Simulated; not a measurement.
```yaml
crystal:
  periodic: [false, false, false]
  atoms:
    - {symbol: C, position_ang: [-1.612576, -1.694721, 2.295140]}
    - {symbol: S, position_ang: [-0.219188, -0.527760, 2.198348]}
    - {symbol: Ti, position_ang: [-0.006804, -0.003740, 0.002948]}
    - {symbol: S, position_ang: [-1.308398, 1.769714, -0.544821]}
    - {symbol: C, position_ang: [-1.435216, 2.775573, 0.966773]}
    - {symbol: S, position_ang: [-0.690875, -1.713168, -1.319642]}
    - {symbol: C, position_ang: [0.777884, -2.754977, -1.584265]}
    - {symbol: S, position_ang: [2.188919, 0.459085, -0.319377]}
    - {symbol: C, position_ang: [2.246973, 1.678307, -1.669477]}
    - {symbol: H, position_ang: [-1.332139, -2.648529, 1.852628]}
    - {symbol: H, position_ang: [-2.485240, -1.298740, 1.778727]}
    - {symbol: H, position_ang: [-1.850330, -1.832233, 3.350071]}
    - {symbol: H, position_ang: [-0.449325, 2.973480, 1.383651]}
    - {symbol: H, position_ang: [-2.044444, 2.261178, 1.707334]}
    - {symbol: H, position_ang: [-1.905954, 3.719591, 0.692011]}
    - {symbol: H, position_ang: [1.249488, -3.006201, -0.635867]}
    - {symbol: H, position_ang: [1.494145, -2.236389, -2.218502]}
    - {symbol: H, position_ang: [0.444782, -3.669976, -2.074311]}
    - {symbol: H, position_ang: [1.671151, 1.333688, -2.526581]}
    - {symbol: H, position_ang: [1.851287, 2.632756, -1.327882]}
    - {symbol: H, position_ang: [3.291258, 1.793763, -1.960104]}
basis:
  gaussian: {orbitals: aug-cc-pVDZ, fitting: {mean_field: cc-pVTZ-jkfit}}
hamiltonian: {xc: {name: HF}}
correlation: {method: mp2, frozen_orbitals: {C: 0}}
scf: {lower_state_search: light}
output: {forces: true}
```

```sh
$ dft run in.yaml --threads 4 --pin off --events-out ev --progress --plain --max-ram 46080MiB --backend cuda --devices 0, --max-vram 37GiB
```

It prints (some lines left out):

```
Functional definition: HF
Error: "frozen_orbitals" has no count for S
```

Question: Something in this input is off. What?

Answer: Frozen orbitals are typed for one element alone, and the program wants a count for each. The input was rejected before any iteration.
